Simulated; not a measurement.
System: dichloro(dimethoxy)germane, C$_{2}$H$_{6}$Cl$_{2}$GeO$_{2}$, charge 0, multiplicity 1. 
Coordinates optimised at B3LYP-D3(BJ)/def2-TZVP:
```xyz
13

C      2.0641     0.4821     1.6698
O      1.0371    -0.4366     1.2873
Ge    -0.0033    -0.0497    -0.0784
Cl     1.1444     0.3924    -1.8277
Cl    -1.2355    -1.7754    -0.3543
O     -0.9744     1.3885     0.2146
C     -1.9414     1.3800     1.2681
H      1.6539     1.4657     1.9137
H      2.5429     0.0673     2.5559
H      2.8113     0.5927     0.8804
H     -2.3819     2.3757     1.2985
H     -2.7296     0.6479     1.0769
H     -1.4805     1.1643     2.2356
```
Charge 0, spin multiplicity 1.

Total electronic energies in hartree. Cores are frozen in the correlated levels unless marked. No spin-orbit coupling. Frozen are the shells of the preceding noble gas and the d and f shells that filled before the atom's block. No relativistic terms. CBS marks a two-point X^-3 extrapolation of the correlation energy; Hartree-Fock from the larger set. [CCSD(T)-MP2]/basis is that difference in the basis named.

```json
[
 {"level": "HF/def2-SVP", "program": "unnamed code", "energy (Eh)": "-3222.71042"},
 {"level": "HF/def2-TZVPP", "program": "unnamed code", "energy (Eh)": "-3223.57236"},
 {"level": "RI-HF/def2-QZVPP", "program": "unnamed code", "energy (Eh)": "-3223.65045"},
 {"level": "BLYP/def2-TZVPD", "program": "unnamed code", "energy (Eh)": "-3227.89918"},
 {"level": "B3LYP-D3(BJ)/def2-TZVPD", "program": "unnamed code + dftd3", "energy (Eh)": "-3228.01889"},
 {"level": "BHLYP-D4/def2-TZVPD", "program": "unnamed code + dftd4", "energy (Eh)": "-3227.79313"},
 {"level": "BHLYP/def2-TZVPD", "program": "unnamed code", "energy (Eh)": "-3227.77525"},
 {"level": "CAM-B3LYP/def2-TZVPD", "program": "unnamed code", "energy (Eh)": "-3227.97748"},
 {"level": "LC-wPBE-D4/def2-TZVPD", "program": "unnamed code + dftd4", "energy (Eh)": "-3227.27475"},
 {"level": "wB97M-V/def2-TZVPD", "program": "unnamed code", "energy (Eh)": "-3227.67704"},
 {"level": "B2GP-PLYP/def2-TZVPD", "program": "unnamed code", "energy (Eh)": "-3226.79926"},
 {"level": "B2PLYP-D3(BJ)/def2-TZVPD", "program": "unnamed code + dftd3", "energy (Eh)": "-3227.09102"},
 {"level": "B2PLYP-D4/def2-TZVPD", "program": "unnamed code + dftd4", "energy (Eh)": "-3227.08946"},
 {"level": "RPA@PBE/def2-TZVPP", "program": "unnamed code", "energy (Eh)": "[?]"},
 {"level": "MP2/6-31G", "program": "unnamed code", "energy (Eh)": "-3223.47877"},
 {"level": "MP2/def2-TZVPPD", "program": "unnamed code", "energy (Eh)": "-3224.89395"},
 {"level": "MP2/def2-QZVPP", "program": "unnamed code", "energy (Eh)": "-3225.06880"},
 {"level": "CCSD/6-31G", "program": "unnamed code", "energy (Eh)": "-3223.52044"},
 {"level": "CCSD/6-31G*", "program": "unnamed code", "energy (Eh)": "-3224.12776"},
 {"level": "CCSD(T)/STO-3G", "program": "unnamed code", "energy (Eh)": "-3187.34991"},
 {"level": "CCSD(T)/def2-TZVPPD", "program": "unnamed code", "energy (Eh)": "-3225.00746"},
 {"level": "RI-MP2/CBS(def2-TZVPPD,def2-QZVPPD)+[CCSD(T)-MP2]/def2-TZVPPD", "program": "unnamed code", "energy (Eh)": "-3225.2572"},
 {"level": "CCSD(T)/CBS(def2-TZVPP,def2-QZVPP)", "program": "unnamed code", "energy (Eh)": "-3225.2531"}
]
```

Task: Some entries are withheld; supply them.

Result: 
- RPA@PBE/def2-TZVPP, energy (Eh): -3225.57982
